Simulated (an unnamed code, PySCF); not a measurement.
Gas-phase reaction R1 → P1, each structure at its B3LYP-D3(BJ)/def2-TZVP stationary point, reached from a drawn start; harmonic modes at that level show minima.
R1, BFGeH6O (SMILES BO.[F][GeH3]) (charge 0, multiplicity 1, Z-matrix in Å and degrees):
```
F
Ge 1 1.7640
H 2 1.5298 1 106.53
H 2 1.5324 3 113.54 1 116.48
H 2 1.5354 3 112.95 4 129.37
B 1 2.6511 2 105.45 3 43.49
O 6 1.3590 1 89.86 2 39.80
H 7 0.9629 6 113.40 1 92.42
H 6 1.1911 7 116.45 8 -179.25
H 6 1.1943 9 122.69 7 -176.32
```
P1, BFGeH6O (SMILES BF.[OH][GeH3]) (charge 0, multiplicity 1):
```tsv
atom	x (Å)	y (Å)	z (Å)
B	-1.4652	-0.7996	1.0854
H	-1.2877	-1.9767	1.1140
H	-2.3342	-0.2564	0.4801
F	-0.6661	-0.0402	1.8345
Ge	1.0790	0.2366	-1.0723
H	1.2575	0.6509	-2.5355
H	-0.1357	-0.7173	-0.9195
H	2.3300	-0.4589	-0.5036
O	0.7439	1.7590	-0.1982
H	0.4785	1.6026	0.7149
```

P less R. No zero-point or thermal terms; no spin–orbit coupling. One arrangement of each flexible species, with no search for the lowest. No counterpoise correction.

Programs: unnamed code; PySCF for M06-2X and the D3/D4 terms. All values are computed, each at the level named.

### Question
Give the reaction energy at the level M06-2X/def2-TZVPPD.

### Answer
41 kJ/mol

### Question
Estimate the reaction energy that r2SCAN-D3(BJ)/def2-TZVPPD returns for this input.

### Answer
39 kJ/mol

### Question
What is the computed reaction energy (r2SCAN-D4/def2-TZVPPD)?

### Answer
39 kJ/mol
